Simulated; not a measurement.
# Worked example: KCl + C2H5NO → KNH2 + C2H3ClO

Species: KCl, singlet; C2H5NO (acetamide) `CC(N)=O`, singlet; KNH2 `[NH2][K]`, singlet; C2H3ClO (acetyl chloride) `CC(=O)Cl`, singlet. The partners trade Cl for NH2: K–Cl and C–NH2 bonds give way to K–NH2 and C–Cl.

Shapes, held fixed at every level: PBE0-D4/def2-TZVP. Flexible molecules stand in one conformer, not always the lowest. Programs: an electronic-structure code. The zero-point and thermal change to 298 K, harmonic and unscaled (PBE0-D4/def2-TZVP), is -12.1 kJ/mol.

At CCSD(T)/def2-TZVPP; 1 Eh = 2625.50 kJ/mol:

```
species   energy (Eh)
    KCl  -1059.140278
 C2H5NO   -208.896623
   KNH2   -655.194821
C2H3ClO   -612.737375
```

**Question.** Work out ΔH(298 K) of the reaction at this level.

**Answer.** 
1. Products less reactants: (-655.194821) + (-612.737375) − [(-1059.140278) + (-208.896623)] = 0.104705 Eh = +274.9 kJ/mol.
2. With the thermal change: +274.9 + (-12.1) = +262.8 kJ/mol.

Other levels give +250.2 (PBE-D4/def2-TZVPP) to +343.6 kJ/mol (HF/def2-SVP). No measured value is set beside it here. Correlated rows may include outer-core shells of K, which these sets cover unevenly.

Run times: 24 timed runs behind this (inputs of 2 to 9 atoms) needed 0.4 to 54 s of wall time each (median 1.2 s), on 2 to 4 threads of AMD EPYC 7R13 or Arm Neoverse V1 (where recorded). Some hosts were shared with other jobs. The program was a development build.
